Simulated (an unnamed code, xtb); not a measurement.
## Redistribution: C2H4ClF + C3H7I → C2H4FI + C3H7Cl

Species: C2H4ClF (1-chloro-1-fluoroethane) `CC(F)Cl`, singlet; C3H7I (1-iodopropane) `CCCI`, singlet; C2H4FI `CC(F)I`, singlet; C3H7Cl (1-chloropropane) `CCCCl`, singlet. The partners trade Cl for I; both sit on C, so the bond types are kept.

Shapes, held fixed at every level: PBE0-D4/def2-TZVP. Flexible molecules stand in one conformer, not always the lowest. Programs: unnamed code, xtb 6.7.1. Electronic energies: no zero-point or thermal term.

| level | kind | ΔE (kJ/mol) | less CCSD(T)/def2-TZVPP | core time (sum over the molecules) |
| --- | --- | --- | --- | --- |
| GFN0-xTB | semi-empirical | +18.3 | +3.2 | – |
| PBE-D4/def2-TZVPP | GGA | +10.9 | -4.2 | 22 s |
| r2SCAN-D4/def2-TZVPP | meta-GGA | +12.0 | -3.1 | 39 s |
| B3LYP-D4/def2-TZVPP | global hybrid | +11.0 | -4.1 | 37 s |
| wB97M-V/def2-TZVPP | range-separated hybrid | +13.8 | -1.3 | 89 s |
| wB97X-V/def2-TZVPP | range-separated hybrid | +13.4 | -1.7 | 62 s |
| CCSD/def2-TZVPP | coupled cluster or CI | +15.1 | 0.0 | – |
| CCSD(T)/def2-TZVPP | coupled cluster or CI | +15.1 | 0.0 | 17 min |

The highest level, CCSD(T)/def2-TZVPP, gives ΔE = +15.1 kJ/mol; the levels span +10.9 to +18.3. The column of differences is taken from that level and isn't an error. No measured value is set beside it here. For atoms past krypton def2 sets carry core potentials with scalar relativity. Outer-core shells of I are correlated in most correlated rows, in sets that cover them unevenly. Core time is wall time times threads, on shared x86 and Arm servers, and rough.

Cost: 47 timed runs behind this (wall time), on 1 to 4 threads of various AMD EPYC, Arm Neoverse and Intel Xeon processors (where recorded). For example: CCSD(T)/def2-TZVPP single point in the unnamed code (4 runs, 8 to 11 atoms), 43 s to 7.6 min each on 2 to 4 threads. Each time covers all that its run computed. Some hosts were shared, and the unnamed code was a development build.
